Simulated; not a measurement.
Born–Oppenheimer molecular dynamics of FH7O2Si2 (12 atoms, charge 0, multiplicity 1). It starts at the highest image of a converged band, a first-order saddle point between two minima.

Method: RKS PBE0-D4/def2-SVP.

```json
{
 "ensemble": "NVE (velocity Verlet)",
 "time step": "0.5 fs",
 "steps asked": "200",
 "starting velocities drawn for": "300 K",
 "seed": "3101"
}
```

First frame:

```xyz
12
Properties=species:S:1:pos:R:3
Si -1.280 0.291 -0.439
F -1.580 -1.484 -1.066
H -1.305 0.761 -1.840
H -2.498 0.140 0.402
O -0.537 1.643 0.284
H -0.407 -1.536 -0.567
O 0.164 -0.759 -0.038
Si 1.736 -0.286 0.422
H -0.795 1.822 1.193
H 1.692 0.248 1.807
H 2.532 -1.544 0.386
H 2.276 0.704 -0.543
```

(1) What does the run give?

(2) What happens to the structure?

(3) How do temperature and energy run in time?

Answers

(1) All steps were run.

* steps done: 200
* time covered: 100 fs
* mean temperature over the second half: 276 K
* spread of the potential energy over the second half: 4.7 meV per atom
* mean potential energy of the second half above the start: 2.6 meV per atom

The conserved energy stayed within 0.088 meV per atom of its start (net change 0.0099 meV per atom), so the integration is sound. A run of 0.1 ps of so small a system gives no equilibrium averages. The orbitals stay closed-shell, which can raise the energy where a bond breaks towards radicals; this wasn't checked here.

(2) Between its relaxed ends the band would form Si1–O7, F2–H6 and break Si1–F2, H6–O7. These pairs go: Si1–O7 1.83 → 2.31 Å, F2–H6 1.28 → 2.67 Å, Si1–F2 1.91 → 1.68 Å, H6–O7 1.10 → 0.97 Å. In the last frame they stand as before the step (other bonds may differ from the relaxed reactants and products). It ends as FH3OSi + H4OSi. Pairs count as bonded within 1.25 times the sum of covalent radii (0.12 Å more for H–H). This is one draw of velocities; another would differ in detail.

(3) 
```json
{"time (fs)": "0.0", "T (K)": "300", "potential energy less start (eV)": "0.000", "conserved less start (meV/atom)": "0.00"}
{"time (fs)": "5.0", "T (K)": "183", "potential energy less start (eV)": "0.152", "conserved less start (meV/atom)": "0.05"}
{"time (fs)": "10.0", "T (K)": "103", "potential energy less start (eV)": "0.255", "conserved less start (meV/atom)": "0.07"}
{"time (fs)": "15.0", "T (K)": "208", "potential energy less start (eV)": "0.119", "conserved less start (meV/atom)": "0.01"}
{"time (fs)": "20.0", "T (K)": "205", "potential energy less start (eV)": "0.124", "conserved less start (meV/atom)": "0.04"}
{"time (fs)": "25.0", "T (K)": "153", "potential energy less start (eV)": "0.191", "conserved less start (meV/atom)": "0.06"}
{"time (fs)": "30.0", "T (K)": "189", "potential energy less start (eV)": "0.144", "conserved less start (meV/atom)": "0.01"}
{"time (fs)": "35.0", "T (K)": "196", "potential energy less start (eV)": "0.135", "conserved less start (meV/atom)": "0.01"}
{"time (fs)": "40.0", "T (K)": "157", "potential energy less start (eV)": "0.186", "conserved less start (meV/atom)": "0.05"}
{"time (fs)": "45.0", "T (K)": "197", "potential energy less start (eV)": "0.134", "conserved less start (meV/atom)": "0.04"}
{"time (fs)": "50.0", "T (K)": "268", "potential energy less start (eV)": "0.042", "conserved less start (meV/atom)": "0.02"}
{"time (fs)": "55.0", "T (K)": "288", "potential energy less start (eV)": "0.016", "conserved less start (meV/atom)": "0.06"}
{"time (fs)": "60.0", "T (K)": "308", "potential energy less start (eV)": "-0.011", "conserved less start (meV/atom)": "0.02"}
{"time (fs)": "65.0", "T (K)": "295", "potential energy less start (eV)": "0.006", "conserved less start (meV/atom)": "-0.01"}
{"time (fs)": "70.0", "T (K)": "275", "potential energy less start (eV)": "0.033", "conserved less start (meV/atom)": "0.02"}
{"time (fs)": "75.0", "T (K)": "291", "potential energy less start (eV)": "0.012", "conserved less start (meV/atom)": "0.02"}
{"time (fs)": "80.0", "T (K)": "301", "potential energy less start (eV)": "-0.001", "conserved less start (meV/atom)": "0.03"}
{"time (fs)": "85.0", "T (K)": "297", "potential energy less start (eV)": "0.005", "conserved less start (meV/atom)": "0.08"}
{"time (fs)": "90.0", "T (K)": "272", "potential energy less start (eV)": "0.037", "conserved less start (meV/atom)": "0.05"}
{"time (fs)": "95.0", "T (K)": "213", "potential energy less start (eV)": "0.112", "conserved less start (meV/atom)": "-0.01"}
{"time (fs)": "100.0", "T (K)": "197", "potential energy less start (eV)": "0.133", "conserved less start (meV/atom)": "0.01"}
```

The run took 7.8 min on 2 threads of Intel(R) Xeon(R) 6975P-C (Granite Rapids), with other jobs on the host, peak memory 0.28 GiB.
